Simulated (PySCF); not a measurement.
Ligand exchange on a metal centre used in film growth or etching (Zr OCH3-Br). Gas-phase values, no solvent. One relaxed conformer stands for each flexible species; it need not be the lowest.

Computed with TPSSh-D3(BJ)/def2-TZVP // r2SCAN-D4/def2-SVP (PySCF). All candidates: neutral, multiplicity 1. 

```json
{
  "LUMO": "-3.29 eV",
  "HOMO": "-8.27 eV",
  "HOMO–LUMO gap": "4.98 eV"
}
```

Q: Which member has these values?
(A) [Zr(OCH3)3(Br)]
(B) [Zr(OCH3)(Br)3]
(C) [Zr(OCH3)4]
(D) [Zr(Br)4]

A: D, [Zr(Br)4]. The others give [Zr(OCH3)(Br)3]: -2.52 eV, -7.84 eV, 5.32 eV; [Zr(OCH3)3(Br)]: -0.64 eV, -7.08 eV, 6.44 eV; [Zr(OCH3)4]: -0.07 eV, -6.70 eV, 6.63 eV
